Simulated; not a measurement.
Reactions of C2H7BrInN, SMILES `C[N](C)[InH][Br]`.

Gas-phase electronic energies from the program, PBE0-D4/def2-TZVP geometries. CBS: MP2 limit from def2 TZ/QZ plus the TZ coupled-cluster correction, frozen cores. This one scheme is used for every species, atoms too. DFT in def2-TZVPP. B3LYP here is the variant with VWN-RPA as its local correlation; programs differ in this. Open shells (•) are unrestricted, without spin–orbit coupling. Spin–orbit coupling would lower the free atoms: a little for C; clearly for Br; strongly for In. def2 core potentials past Kr. Bonds to Br, In are less sure, by a few kJ/mol each and by 10 to 20 or more in all where they break to atoms, as the def2 sets lack core-valence functions. Scalar relativity is left out up to krypton. One conformer a species, not always the lowest.

```csv
reaction,CCSD/CBS(def2) (kJ/mol),B3LYP-D4 (kJ/mol),HF/CBS(def2) (kJ/mol),PBE-D4 (kJ/mol),CCSD(T)/CBS(def2) (kJ/mol)
`C[N](C)[InH][Br]` + `[NH2][In]([OH])[SH]` → `C[N](C)[InH][OH]` + `[NH2][In]([SH])[Br]`,2,1,2,1,2
`C[N](C)[InH][Br]` → Br• + `C[N](C)[InH]`•,385,355,280,369,394
`C[N](C)[InH][Br]` → Br• + 2 C• + 7 H• + In• + N•,3939,3970,2855,4047,4000
`C[N](C)[InH][Br]` + H₂ → `[Br][InH2]` + dimethylamine,-2,-6,-44,-3,7
`C[N](C)[InH][Br]` + H₂O → `[OH][InH][Br]` + dimethylamine,-8,-14,-33,-13,-5
`C[N](C)[InH][Br]` + HBr → `[Br][InH][Br]` + dimethylamine,-120,-121,-157,-116,-113
`C[N](C)[InH][Br]` + NH₃ → `[NH2][InH][Br]` + dimethylamine,3,1,-17,3,6
`C[N](C)[InH][Br]` + H₂S → `C[N](C)[InH][SH]` + HBr,57,53,68,47,54
`C[N](C)[InH][Br]` + silanol → `[SiH3][O][InH][Br]` + dimethylamine,-35,-36,-58,-30,-32
`C[N](C)[InH][Br]` → `[Br][InH]`• + `C[N]C`•,272,234,132,245,286
```

Largest T1 diagnostic: 0.019, for `C[N](C)[InH]`•.

Wall-clock times of runs on species here (2 to 13 atoms): PBE-D4/def2-TZVPP single point (20 runs), 0.1 to 8 s each on 2 to 4 threads, plus one NVIDIA H100 GPU for 3 of the runs; PBE0-D4/def2-TZVP vibrational analysis (18 runs), 0.15 s to 2.6 min each on 2 to 4 threads, plus one NVIDIA H100 GPU for 2 of the runs. They ran on various AMD EPYC, Arm Neoverse and Intel Xeon processors (where recorded). Some hosts and some GPUs were shared with other jobs. The program was a development build.
